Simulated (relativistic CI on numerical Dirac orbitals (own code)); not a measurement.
## Bk²⁺ (5f9) in a crystal field

Calculated by Dirac-Coulomb-Breit CI, separate exchange-only KLI orbitals for each configuration, model QED, valence Slater integrals scaled by 0.85, one configuration in a parametric crystal field (own radial code).

Field parameters in Wybourne normalisation; cubic f-shell fields have B⁴₄ = √(5/14) B⁴₀ and B⁶₄ = −√(7/2) B⁶₀. The field is a parameter set, without covalency.

S and J are read from ⟨S²⟩ = S(S + 1) and ⟨J²⟩ = J(J + 1) of each level; they are not fictitious spins.

Oh, B40 = -3560, B60 = 880 cm⁻¹, the lowest 16 levels:

```
E (cm⁻¹)  Degeneracy  Irrep     S     J
     0.0           4     Γ8  2.25  7.49
     161           4     Γ8  2.25  7.49
     218           2     Γ7  2.26  7.49
     800           2     Γ6  2.25  7.48
     810           4     Γ8  2.24  7.48
    6334           2     Γ7  2.30  6.13
    6400           4     Γ8  2.29  6.12
    6505           2     Γ6  2.34  6.33
    6689           4     Γ8  2.14  5.45
    6740           2     Γ7  2.36  6.46
    6781           4     Γ8  2.25  6.03
    7054           4     Γ8  2.02  5.14
    7291           4     Γ8  1.97  4.92
    7422           2     Γ6  2.17  5.53
    7702           4     Γ8  2.15  5.59
    7775           2     Γ7  2.22  5.92
```

Oh, B40 = -4240, B60 = -590 cm⁻¹, the lowest 10 levels:

```json
{"E (cm⁻¹)": "0.0", "Degeneracy": "4", "Irrep": "Γ8", "S": "2.25", "J": "7.48"}
{"E (cm⁻¹)": "215", "Degeneracy": "4", "Irrep": "Γ8", "S": "2.25", "J": "7.48"}
{"E (cm⁻¹)": "523", "Degeneracy": "2", "Irrep": "Γ7", "S": "2.24", "J": "7.48"}
{"E (cm⁻¹)": "1004", "Degeneracy": "4", "Irrep": "Γ8", "S": "2.25", "J": "7.49"}
{"E (cm⁻¹)": "1089", "Degeneracy": "2", "Irrep": "Γ6", "S": "2.25", "J": "7.49"}
{"E (cm⁻¹)": "6073", "Degeneracy": "2", "Irrep": "Γ7", "S": "2.29", "J": "6.03"}
{"E (cm⁻¹)": "6291", "Degeneracy": "4", "Irrep": "Γ8", "S": "2.29", "J": "6.08"}
{"E (cm⁻¹)": "6734", "Degeneracy": "2", "Irrep": "Γ6", "S": "2.35", "J": "6.41"}
{"E (cm⁻¹)": "6883", "Degeneracy": "4", "Irrep": "Γ8", "S": "2.13", "J": "5.53"}
{"E (cm⁻¹)": "7097", "Degeneracy": "4", "Irrep": "Γ8", "S": "2.04", "J": "5.13"}
```

The next free-ion level lies 6402 cm⁻¹ above the lowest; the field splits the ground level into components whose J stays near 15/2 as long as their spread is small against that gap.

Levels of this model without a field, named by their leading LS term: 6H°_15/2 0, 6H°_13/2 6402, 6F°_11/2 6701, 4F°_9/2 6867, 6H°_11/2 9969, 6H°_9/2 11118, 6F°_7/2 12034, 6F°_3/2 12197 cm⁻¹.
